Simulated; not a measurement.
Saddle point of CH₇InN₂, singlet (CH₇InN₂ ([CH3][In]([NH2])[NH2]) → CH₄InN ([CH3][In][NH]) + NH₃ (still joined by a long In–N bond); bonds formed: N2–H4; bonds broken: N3–H4; bonds weakened to dative contacts: In1–N2), PBE0-D4/def2-TZVP structure:

| atom | x (Å) | y (Å) | z (Å) |
| --- | --- | --- | --- |
| In1 | -0.4815 | -0.2984 | -0.1518 |
| N2 | 1.5273 | -0.1629 | 0.8719 |
| N3 | -0.0501 | -2.0056 | 0.6717 |
| H4 | 1.0448 | -1.3353 | 1.0224 |
| C5 | -1.2787 | 1.3792 | -1.1623 |
| H6 | 1.6538 | 0.3716 | 1.7223 |
| H7 | 2.3890 | -0.1077 | 0.3436 |
| H8 | -0.5756 | -2.8680 | 0.6924 |
| H9 | -0.6338 | 1.6307 | -2.0047 |
| H10 | -2.2829 | 1.1693 | -1.5277 |
| H11 | -1.3121 | 2.2269 | -0.4777 |

Energies are electronic, without zero-point energy. Barriers and step energies count from the start structure reached by relaxing down the imaginary mode; all methods use the PBE0-D4 structures, on which another method's saddle can fall below an end. Basis: def2-TZVPP, with def2-QZVPP for the basis limit; cores frozen in the correlated methods. Filled d shells of the heavier atoms are correlated. Core potentials replace the inner electrons of the atoms past krypton. The def2 sets are not built for correlating such inner shells, so the correlated values are less sure here. B3LYP uses VWN-RPA correlation. Extrapolation: Hartree–Fock as exp(−7.88 √X), correlation as X^−2.97.

```
      method  barrier (eV)  step energy (eV)
       SPW92         1.331             1.178
      PBE-D4         1.533             1.154
     BLYP-D4             ?             1.107
   r2SCAN-D4         1.693             1.283
      B97M-V         1.823             1.270
     PBE0-D4         1.797             1.417
    B3LYP-D4             ?             1.331
  r2SCAN0-D4         1.886             1.483
    BHLYP-D4             ?             1.620
CAM-B3LYP-D4         1.946             1.524
     wB97X-V         2.011             1.598
     wB97M-V         1.963             1.530
      B2PLYP         1.814             1.298
    PBE-QIDH         1.897             1.480
  RPA on PBE         1.814             1.276
          HF         2.636             1.990
         MP2         1.760             1.266
        CCSD         2.030             1.515
     CCSD(T)         1.873             1.367
```

(1) Fill in the withheld barriers. (Judge from chemistry; the value comes from the calculation.)

The T1 diagnostic stays at or below 0.022. The restricted Hartree–Fock reference is unstable towards an unrestricted one at one or more of these structures.

Results:

(1) Computed: BHLYP-D4 2.122; B3LYP-D4 1.820; BLYP-D4 1.611 eV. Each is the energy of the saddle less that of the start structure, by the same method.

For comparison, the barrier by CCSD(T) at an estimated basis limit (MP2 extrapolated from triple and quadruple zeta, plus CCSD(T) − MP2 in triple zeta) is 1.868 eV.

Labels in which every atom is bracketed show which atoms are joined, not bond orders.

For scale, one of the runs: CCSD(T)/def2-TZVPP, 241 basis functions, launched by `dft run in.yaml --threads 8 --pin off --events-out ev --progress --plain --max-ram 19148MiB`. The run took 64 s on 8 CPU threads of an Intel Xeon Platinum 8259CL (shared host), with 5.3 GiB of host memory at its peak.
